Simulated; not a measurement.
Problem. The mean radii <r> (bohr) of the occupied orbitals of an atom or ion are listed with their occupations. Calculated with a radial shooting solver on a logarithmic mesh with Libxc functionals: Dirac Kohn-Sham, PBE, spin-unpolarised, spherical densities, point nucleus.

orbital  occ.      <r>
1s1/2       2  0.01432
2s1/2       2  0.05940
2p1/2       2  0.04832
2p3/2       4  0.05815
3s1/2       2   0.1545
3p1/2       2   0.1455
3p3/2       4   0.1632
3d3/2       4   0.1410
3d5/2       6   0.1463
4s1/2       2   0.3374
4p1/2       2   0.3365
4p3/2       4   0.3723
4d3/2       4   0.3708
4d5/2       6   0.3817
4f5/2       6   0.3757
4f7/2       8   0.3813
5s1/2       2   0.7132
5p1/2       2   0.7456
5p3/2       4   0.8236
5d3/2       4   0.9298
5d5/2       6   0.9565
6s1/2       2    1.486
6p1/2       1    1.608

Name the element and its charge. Open shells, if any, fill j = l - 1/2 first.

Solution. Z = 89, actinium, charge +8: Ac8+ in [Hg] 6p1. The 1s radius gives Z: for a bare nucleus <r> = (2 gamma + 1)/(2Z) with gamma = sqrt(1 - (Z/c)^2), 0.01416 bohr for Z = 89, and screening makes it slightly larger (0.01432 here). The occupations add up to 81, and the charge is Z minus that.

The calculation behind this took 0.2 s (wall time) on one thread (processor not recorded).
